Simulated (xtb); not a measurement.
Cl3Fe (SMILES [Cl][Fe]([Cl])[Cl]), sextet, at a GFN2-xTB geometry (such geometries of metal compounds can be far from the true shape); GFN2-xTB (xtb).

Starting point, a job that works:

Input for xtb:
```
$ xtb mol.xyz --gfn 2 --chrg 0 --uhf 5 --json

# file mol.xyz
4

Fe    -0.09061902    -0.36016981    -0.20402693
Cl     1.97242024    -0.04348847    -0.35061360
Cl    -0.67696321    -0.59021958     1.79126336
Cl    -1.15686324     1.18455599    -1.12860857
```

It converges to -16.82918 Eh.

Edit:
```diff
 # file mol.xyz
-4
+3
```

Predict the outcome of the edited job.

The first line of the XYZ file counts one atom too few. The run ends without an error, but with the wrong result: -12.25625 Eh against -16.82918 Eh for the correct input (4.57 Eh). Signs: gap 7.24 eV in place of 8.21 eV; gradient norm 0.021 Eh/bohr in place of 0.000 Eh/bohr.

Edit:
```diff
-Cl    -1.15686324     1.18455599    -1.12860857
+Cl   -1.15686324    1.18455599
```

What happens when this is run?

The z coordinate of atom 4 was lost. The program stops before any SCF cycle: `-1- Error: Could not parse coordinates from xyz file`.

Edit:
```diff
-Cl    -1.15686324     1.18455599    -1.12860857
+Cl   -1,15686324    1.18455599   -1.12860857
```

What does the program do after this edit?

A coordinate of atom 4 has a decimal comma. The run ends without an error, but with the wrong result: -16.82775 Eh against -16.82918 Eh for the correct input (0.90 kcal/mol). Signs: gap 8.13 eV in place of 8.21 eV; gradient norm 0.024 Eh/bohr in place of 0.000 Eh/bohr.

Edit:
```diff
 4
-
```

What happens when this is run?

The XYZ file lacks its comment line. The program stops before any SCF cycle: `-1- Error: Atom number missmatch in xyz file`.
